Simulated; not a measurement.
A set of 12 reactions (redistribution), with CCSD(T)/CBS values in kJ/mol:

| reaction | ΔE |
| --- | --- |
| `F[CH2][AlH][F]` + `B[SiH2]COC` → `CO[CH2][AlH][F]` + `B[SiH2]CF` | 0.8 |
| `C[CH](C)[AlH][Cl]` + `[NH2][GaH][SiH3]` → `C[CH](C)[AlH][NH2]` + `[SiH3][GaH][Cl]` | 1.7 |
| `CC[O][Ga]([F])[Cl]` + `[SH][InH2]` → `[F][Ga]([SH])[Cl]` + `CC[O][InH2]` | 27.3 |
| `F[Si](F)(F)F` + `C[O][GeH]([F])[F]` → `CO[Si](F)(F)F` + `[F][GeH]([F])[F]` | 16.3 |
| `[CH3][Al]([SiH3])[Br]` + `CB([SiH3])Cl` → `[CH3][Al]([SiH3])[SiH3]` + `CB(Cl)Br` | 71.1 |
| `C[S][Sn][Cl]` + `O[Si](F)(O[SiH3])O[SiH3]` → `C[S][Sn][O][SiH3]` + `O[Si](F)(Cl)O[SiH3]` | 87.0 |
| `C[S][Zn][NH2]` + `NB(O)O` → `C[S][Zn][OH]` + `NB(N)O` | 11.7 |
| `[GaH2][CH2][GeH3]` + `B[NH][AlH2]` → `B[NH][GeH3]` + `[AlH2][CH2][GaH2]` | 56.7 |
| `BB(C)F` + `BN(C)C` → `BN(C)B(C)F` + `BC` | -185.8 |
| `[OH][Ge][F]` + `C[CH](C)[Mg][CH](C)C` → `C[CH](C)[Ge][F]` + `C[CH](C)[Mg][OH]` | -42.5 |
| `[CH3][AlH][B](C)F` + `[BH2][AlH][O][SiH3]` → `[BH2][AlH][AlH][CH3]` + `CB(F)O[SiH3]` | -34.8 |
| `C[SiH](O)[O][GeH2][OH]` + `N=[CH][AlH][OH]` → `[OH][GeH2][O][SiH](O)O` + `[CH3][AlH][CH]=N` | 27.3 |

Gas-phase electronic energies from the program, PBE0-D4/def2-TZVP geometries. CBS: MP2 limit from def2 TZ/QZ plus the TZ coupled-cluster correction, frozen cores. This one scheme is used for every species. DFT in def2-TZVPP. def2 core potentials past Kr. For Br, Ga, Ge, In, Mg, Sn outer-core shells are correlated without core-valence functions, which leaves a few kJ/mol of doubt a bond. Scalar relativity is left out up to krypton. One conformer a species, not always the lowest.

(1) Give the mean, mean absolute and largest difference (level minus CCSD(T)/CBS, kJ/mol) for: PBE-D4, r2SCAN-D4, PBE0-D4, B2PLYP, PBE, r2SCAN, HF/def2-TZVPP, MP2/def2-TZVPP, SCS-MP2/def2-TZVPP, CCSD/def2-TZVPP, HF/def2-QZVPP, SCS-MP2/def2-QZVPP, HF/CBS(def2), MP2/CBS(def2). (An estimate is asked.)

The largest T1 diagnostic in the set is 0.016, for `CC[O][InH2]` (customary mark 0.02).

CCSD(T)/CBS is a level of theory with its own doubt, and the functionals carry their triple-zeta basis error, so these figures describe this set and don't rank the functionals.

## Answers

(1) The calculation gave: 
```
             level  mean  mean absolute  largest
            PBE-D4  -2.1            7.7    -15.3
         r2SCAN-D4  -1.4            3.7     -9.9
           PBE0-D4  -1.6            5.0    -13.6
            B2PLYP   0.7            2.8      7.7
               PBE  -1.7            7.8     18.5
            r2SCAN  -1.3            3.6    -10.0
     HF/def2-TZVPP   2.0            8.3     24.0
    MP2/def2-TZVPP   0.6            3.1      8.6
SCS-MP2/def2-TZVPP   1.2            2.7      8.9
   CCSD/def2-TZVPP   0.6            2.5      9.4
     HF/def2-QZVPP   1.9            8.6     24.9
SCS-MP2/def2-QZVPP   1.0            2.2      9.1
      HF/CBS(def2)   1.9            8.7     25.0
     MP2/CBS(def2)   0.4            2.7      8.0
```

Wall times of runs on species here (4 to 21 atoms): PBE-D4/def2-TZVPP single point (48 runs), 0.65 to 7 s each on 2 to 4 threads, plus one NVIDIA H100 GPU for 9 of the runs; PBE0-D4/def2-TZVPP single point (48 runs), 0.65 to 8 s each on 2 to 4 threads, plus one NVIDIA H100 GPU for 9 of the runs; CCSD(T)/def2-QZVPP single point (7 runs), 2.8 to 25 s each on one NVIDIA H100 GPU, with 2 threads; MP2/def2-QZVPP single point (39 runs), 2.7 to 57 s each on 2 to 4 threads, plus one NVIDIA H100 GPU for 9 of the runs; PBE0-D4/def2-TZVP relaxation (48 runs), 5.5 s to 6.1 min each on 2 to 4 threads, plus one NVIDIA H100 GPU for 9 of the runs; PBE0-D4/def2-TZVP vibrational analysis (36 runs), 16 s to 7.9 min each on 2 to 4 threads, plus one NVIDIA H100 GPU for 3 of the runs. They ran on various AMD EPYC, Arm Neoverse and Intel Xeon processors (where recorded). Some hosts and some GPUs were shared with other jobs. The program was a development build.
